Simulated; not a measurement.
Cost and result for the atomization energy of CH$_{6}$Cl$_{2}$Si$_{2}$, SMILES `C[Si]([SiH3])(Cl)Cl` (11 atoms, 10 bonds).

Cartesian coordinates in Å:
```
C -1.477 0.616 0.754
Si -0.458 -0.312 -0.486
Si 1.856 -0.229 -0.170
Cl -1.030 -2.292 -0.452
Cl -0.867 0.437 -2.361
H -1.302 0.221 1.758
H -1.215 1.676 0.741
H -2.539 0.514 0.519
H 2.315 1.184 -0.228
H 2.523 -1.017 -1.236
H 2.196 -0.798 1.162
```

The species carries charge 0 and has multiplicity 1. All single points use the PBE0-D4/def2-TZVP geometry. Program: an electronic-structure code. All runs use 4 threads of a server CPU on a shared host. Times are those of one run each, without the atoms' runs, and a repeat can differ threefold. Electronic energies, without spin–orbit coupling; frozen cores. CCSD(T)/CBS adds CCSD(T) − MP2 in def2-TZVPP to the MP2 limit, and its time is that of the two runs behind it. T1 = 0.010.

CCSD(T)/CBS is a level of theory with its own doubt, some kJ/mol a heavy atom from the limit and from the frozen cores, so smaller differences don't rank the functionals.

```csv
level,functions,wall time,atomization (kJ/mol),difference from CCSD(T)/CBS,per bond
LDA (SPW92)/def2-TZVPP,283,2.2 s,4079.9,417.3,41.7
BLYP-D4/def2-TZVPP,283,2.7 s,3600.3,-62.3,-6.2
PBE-D4/def2-TZVPP (with forces),283,3.2 s,3669.0,6.4,0.6
CAM-B3LYP-D4/def2-TZVPP,283,5.5 s,3647.7,-14.9,-1.5
CCSD(T)/def2-SVP,116,5.5 s,3405.6,-257.0,-25.7
r2SCAN-D4/def2-TZVPP (with forces),283,6.5 s,3673.8,11.2,1.1
r2SCANh-D4/def2-TZVPP,283,7.5 s,3661.3,-1.3,-0.1
PBE-QIDH/def2-TZVPP,283,7.5 s,3640.6,-22.0,-2.2
ωB97X-V/def2-TZVPP,283,11 s,3683.7,21.1,2.1
ωB97M-V/def2-TZVPP (with forces),283,16 s,3670.5,7.9,0.8
MP2/def2-QZVPP,517,28 s,3655.9,-6.7,-0.7
CCSD(T)/def2-TZVPP,283,3.5 min,3561.0,-101.6,-10.2
CCSD(T)/CBS(def2),–,4 min,3662.6,0.0,0.0
```

In def2-TZVPP, CCSD(T) changes the Hartree–Fock value by +768.0 kJ/mol (the triples alone add +45.8 kJ/mol) and MP2 changes it by +802.9 kJ/mol; breaking electron pairs costs correlation energy, which Hartree–Fock lacks. From PBE to PBE0 (25 % exact exchange), in def2-TZVPP and without D4, the atomization energy moves by −13.1 kJ/mol: exact exchange takes away binding that semilocal exchange gives to molecules. At CCSD(T), def2-SVP lies −257.0 kJ/mol from the extrapolated value and def2-TZVPP −101.6 kJ/mol: correlation converges slowly with the basis, and small sets miss more of it in the bonded molecule than in its fragments.
